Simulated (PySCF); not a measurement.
C₄H₅ClOSi.
Geometry (PBE0-D3(BJ)/def2-SVP, Å), atoms numbered from 1 in this order:
```xyz
12
C4H5ClOSi angstrom
O      3.8903   -0.1836   -1.1521
C      2.9382   -0.2471   -0.4967
C      1.8392   -0.3173    0.2551
Cl     2.0974   -0.7781    1.9109
C      0.5137   -0.0239   -0.2556
C     -0.6249   -0.0651    0.4621
Si    -2.2902    0.3346   -0.2640
H      0.4896    0.2502   -1.3175
H     -0.5455   -0.3438    1.5201
H     -2.1128    0.6840   -1.7083
H     -3.2267   -0.8278   -0.1551
H     -2.9284    1.4896    0.4423
```

Computed, not measured: PySCF 2.14.0, PBE0-D3(BJ)/def2-SVP geometry optimisation, gas phase.

Take the most abundant isotopes and a rigid rotor. The values belong to one conformer with, in the numbering `[O:1]=[C:2]=[C:3]([Cl:4])/[CH:5]=[CH:6]/[SiH3:7]`, C2–C3–C5–C6 -179°.

Q: What are A, B and C (GHz)?

A: Ia = 163.17, Ib = 629.36, Ic = 786.66 u·Å²; 505379 MHz·u·Å²/I gives 3097, 803.0 and 642.4 MHz, that is A = 3.0973, B = 0.8030, C = 0.6424 GHz.

Q: What kind of rotor is it?

A: An asymmetric top. Ray's parameter κ = (2B − A − C)/(A − C) = -0.869; −1 is the prolate and +1 the oblate limit.

Q: Is it planar, by Δ = Ic − Ia − Ib?

A: Not planar: Δ = Ic − Ia − Ib = -5.87 u·Å². For a rigid frame Δ = −2 Σ m c², so Σ m c² = 2.93 u·Å² lies off the ab plane, practically all of it from hydrogen. The atom farthest from that plane is 1.22 Å away.

Q: Give the other two planar moments, Paa and Pbb, and the rms extents of the mass along the axes.

A: Paa = Σ m a² = (Ib + Ic − Ia)/2 = 626.43 and Pbb = Σ m b² = (Ia + Ic − Ib)/2 = 160.23 u·Å². With the mass M = 131.98 u, the rms extents √(P/M) along a, b and c are 2.18, 1.10, 0.15 Å.

Q: Predict some low-J microwave lines.

A: The dipole components are |μa| = 0.31 D, |μb| = 0.35 D, |μc| = 0.00 D; the mirror of this Cs structure is the ab plane, so μc vanishes by symmetry and there are no c-type lines. Intensities carry the squares of the components, which stand as 0.81 : 1.00 (a : b). Some of the stronger lines:

```
type  branch         J(Ka,Kc)    MHz  lower level (cm⁻¹)
   a       R  4(0,4) ← 3(0,3)   5702               0.288
   a       R  4(3,1) ← 3(3,0)   5799               1.002
   a       R  5(4,2) ← 4(4,1)   7245               1.750
   a       R  5(3,3) ← 4(3,2)   7253               1.196
   b       Q  4(2,3) ← 4(1,4)   7941               0.534
   b       Q  3(3,1) ← 3(2,2)  11878               0.606
   b       Q  4(3,2) ← 4(2,3)  11900               0.799
   b       Q  5(4,1) ← 5(3,2)  16594               1.438
   b       R  4(3,1) ← 3(2,2)  17677               0.606
   b       Q  5(5,0) ← 5(4,1)  21355               1.991
   b       Q  5(5,1) ← 5(4,2)  21355               1.991
   b       R  4(4,1) ← 3(3,0)  22405               1.002
   b       R  5(5,1) ← 4(4,0)  28600               1.750
```

Not checked by PBE0-D3(BJ)/def2-SVP frequencies. These are rigid-rotor constants of the computed structure; measured ground-state constants (B0) also hold zero-point vibration. A rigid rotor knows nothing of internal rotation, which can split or shift real lines. Quadrupole hyperfine structure (35Cl) is left out.

Cost: the PBE0-D3(BJ)/def2-SVP geometry optimisation behind this (12 atoms in its input) needed 62 s of wall time on one thread of Arm Neoverse V1, with a peak memory of 0.54 GiB. The host was shared with other jobs, which can slow a run.
